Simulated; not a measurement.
All-electron atom: Np+ in [Rn] 5f4 6d1 7s0.5 7p0.5 (fractional occupations, a model configuration). Method: scalar-relativistic Kohn-Sham, BLYP, spin-unpolarised, spherical densities, point nucleus; computed with a radial shooting solver on a logarithmic mesh with Libxc functionals.

Normalised radial functions P(r) = r R(r), r in bohr:

```
   r/bohr * 5d, o 6s, + 7p (the largest magnitude, 1.23, reaches the edge; | marks zero, & curves that meet)
 0.001216                             & o
 0.001981                             & o
 0.003253                             &  o
 0.005299                             &  o
 0.008632                             & o
  0.01406                             o&
  0.02291                          o  |+*
  0.03762                         o   |+   *
  0.06128                             &        *
  0.09983                           + |     o   *
   0.1626                           * &
   0.2671             *       o       | +
   0.4351                            +| *      o
   0.7087                           + |   o                      *
    1.155        o                    |    +            *
    1.896               o             | +*
    3.089                     +     o *
    5.032                  +          &
    8.197                         +   &
    13.46                             &
```

5d: eigenvalue -111.25 eV, 2 radial nodes at r = 0.154, 0.419 bohr, <r> = 0.862 bohr, 90 % of the charge inside 1.25 bohr. 6s: eigenvalue -56.664 eV, 5 radial nodes at r = 0.0151, 0.0621, 0.160, 0.351, 0.762 bohr, <r> = 1.43 bohr, 90 % of the charge inside 2.04 bohr. 7p: eigenvalue -5.708 eV, 5 radial nodes at r = 0.0586, 0.166, 0.381, 0.848, 2.14 bohr, <r> = 4.95 bohr, 90 % of the charge inside 7.15 bohr.

Time and hardware: the run behind this took 0.29 s on one thread (processor not recorded).
